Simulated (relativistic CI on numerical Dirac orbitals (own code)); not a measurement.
**Energy levels of Lv¹¹³⁺**

These numbers are calculated, not measured: Dirac-Coulomb-Breit CI, orbitals from a KLI potential per configuration, a model potential for QED, unscaled Slater integrals (own radial code, finite nucleus).

Configurations in the expansion (outside the closed core 1s2): 2s, 2p, 3s, 3p, 3d, 4s, 4p, 4d, 4f, 5s, 5p, 5d, 5f, 5g. Levels of other configurations are missing.

The lowest level is 2s 2S_1/2, with 100 % of that term; Hund's rules for 2s give 2S with J = 1/2, in agreement.

| No. | Configuration | Term | J | E (10³ cm⁻¹) | % | Next component (%) | Lifetime (s) | jj configuration (%) |
| --- | --- | --- | --- | --- | --- | --- | --- | --- |
| 1 | 2s | 2S | 1/2 | 0 | 100 |  |  | 2s (100) |
| 2 | 2p | 2P° | 1/2 | 1678 | 100 |  | 3.59e-10 | 2p1/2 (100) |
| 3 | 2p | 2P° | 3/2 | 117356 | 100 |  | 6.65e-16 | 2p3/2 (100) |
| 4 | 3s | 2S | 1/2 | 287361 | 100 |  | 2.79e-16 | 3s (100) |
| 5 | 3p | 2P° | 1/2 | 287620 | 100 |  | 1.32e-16 | 3p1/2 (100) |
| 6 | 3p | 2P° | 3/2 | 322179 | 100 |  | 5.59e-16 | 3p3/2 (100) |
| 7 | 3d | 2D | 3/2 | 322188 | 100 |  | 7.14e-17 | 3d3/2 (100) |
| 8 | 3d | 2D | 5/2 | 329124 | 100 |  | 9.18e-17 | 3d5/2 (100) |
| 9 | 4s | 2S | 1/2 | 381986 | 100 |  | 4.57e-16 | 4s (100) |
| 10 | 4p | 2P° | 1/2 | 382066 | 100 |  | 2.43e-16 | 4p1/2 (100) |
| 11 | 4p | 2P° | 3/2 | 396288 | 100 |  | 8.31e-16 | 4p3/2 (100) |
| 12 | 4d | 2D | 3/2 | 396296 | 100 |  | 1.61e-16 | 4d3/2 (100) |
| 13 | 4f | 2F° | 5/2 | 399259 | 100 |  | 3.76e-16 | 4f5/2 (100) |
| 14 | 4d | 2D | 5/2 | 399267 | 100 |  | 2.10e-16 | 4d5/2 (100) |
| 15 | 4f | 2F° | 7/2 | 400622 | 100 |  | 4.10e-16 | 4f7/2 (100) |
| 16 | 5s | 2S | 1/2 | 423512 | 100 |  | 7.84e-16 | 5s (100) |
| 17 | 5p | 2P° | 1/2 | 423547 | 100 |  | 4.36e-16 | 5p1/2 (100) |
| 18 | 5p | 2P° | 3/2 | 430658 | 100 |  | 1.34e-15 | 5p3/2 (100) |
| 19 | 5d | 2D | 3/2 | 430664 | 100 |  | 3.08e-16 | 5d3/2 (100) |
| 20 | 5f | 2F° | 5/2 | 432183 | 100 |  | 7.06e-16 | 5f5/2 (100) |
| 21 | 5d | 2D | 5/2 | 432187 | 100 |  | 4.01e-16 | 5d5/2 (100) |
| 22 | 5g | 2G | 7/2 | 432885 | 100 |  | 1.30e-15 | 5g7/2 (100) |
| 23 | 5f | 2F° | 7/2 | 432887 | 100 |  | 7.76e-16 | 5f7/2 (100) |
| 24 | 5g | 2G | 9/2 | 433294 | 100 |  | 1.35e-15 | 5g9/2 (100) |

Energies count from the lowest computed level; ° marks odd parity; lifetimes are radiative, by E1, M1, E2, M2 decay to levels of this space only. Filled j subshells are mostly left out of the jj labels.

The mean weight of the leading LS term, summed over parents, in these 24 levels is 100 %, and that of the leading jj configuration (from the same eigenvectors) 100 %.

At this charge energies of transitions that change n are usually good to better than 1 %, and those within a shell (Δn = 0) to a few per cent.

Cost: the run behind this needed 1.1 s of wall time on one thread (processor not recorded).
